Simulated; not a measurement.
The aim was a calculation of C$_{4}$H$_{13}$N$_{2}$Si, charge +1, singlet, geometry from GFN2-xTB (a state made from the parent by changing its charge) with PBE0/STO-3G.

Here is a job for the program.
Input:
```yaml
crystal:
  periodic: [false, false, false]
  atoms:
    - {symbol: C, position_ang: [1.61334050, -1.27671137, 0.79868427]}
    - {symbol: N, position_ang: [1.47161817, -0.05566807, 0.01608865]}
    - {symbol: C, position_ang: [2.71427400, 0.32250311, -0.64415659]}
    - {symbol: Si, position_ang: [0.04592144, 0.80795579, -0.19279041]}
    - {symbol: N, position_ang: [-1.46903040, 0.10119801, -0.02695278]}
    - {symbol: C, position_ang: [-1.76083414, -1.31833640, -0.17946683]}
    - {symbol: C, position_ang: [-2.64667289, 0.86689119, 0.36034922]}
    - {symbol: H, position_ang: [0.70457595, -1.49434475, 1.35229669]}
    - {symbol: H, position_ang: [1.85157919, -2.12169857, 0.15053243]}
    - {symbol: H, position_ang: [1.85891408, -1.23938114, 1.01176879]}
    - {symbol: H, position_ang: [3.01117216, -0.45500019, -1.34997237]}
    - {symbol: H, position_ang: [2.60504527, 1.25889054, -1.18484993]}
    - {symbol: H, position_ang: [3.50655244, 0.43519622, 0.09668697]}
    - {symbol: H, position_ang: [0.12543545, 2.20694935, -0.52661132]}
    - {symbol: H, position_ang: [-2.57925454, -1.43998717, -0.89041271]}
    - {symbol: H, position_ang: [-0.89510681, -1.85791296, -0.55239757]}
    - {symbol: H, position_ang: [-2.07163929, -1.75010541, 0.77333825]}
    - {symbol: H, position_ang: [-2.42387508, 1.92867249, 0.42424943]}
    - {symbol: H, position_ang: [-3.00706896, 0.52719303, 1.33274607]}
    - {symbol: H, position_ang: [-3.44099423, 0.71825488, -0.37191775]}
basis:
  gaussian:
    orbitals: STO-3G
hamiltonian:
  xc: pbe0
total_charge: 1
```

What the program printed (banner, timings and long lists left out):

```
Functional definition: PBE0
699 factors; integrals over basis functions are off by at most 3.9e-5 eV
mean field evaluation 1: about -14934.3506 eV, gradient 3.1e1 eV
mean field evaluation 2: about -14931.4477 eV, gradient 4.5e1 eV
mean field evaluation 4: about -14937.8636 eV, gradient 3.0e0 eV
mean field evaluation 8: about -14937.8605 eV, gradient 7.0e-2 eV
mean field -14937.86047023 eV, -548.9562470356 hartree, gradient 3.6e-5 eV, S^2 0.000000; 0 other end points of the search recorded, 0 dependent functions left out
reference -14937.86049541 eV, -548.9562479608 hartree; 32, 32 occupied and 20, 20 virtual orbitals, 699 factors
Total energy: -14937.86049541 eV, -548.9562479608 hartree
```

Question: Find the mistake and give the fix.

Answer: Two atoms were placed far too close. The run ends without an error, but with the wrong result: -548.95625 Eh against -552.00126 Eh for the correct input (3.05 Eh). Mend: move them back to a bonding distance.
```diff
-    - {symbol: H, position_ang: [1.85891408, -1.23938114, 1.01176879]}
+    - {symbol: H, position_ang: [2.43191909, -1.15227728, 1.50896601]}
```
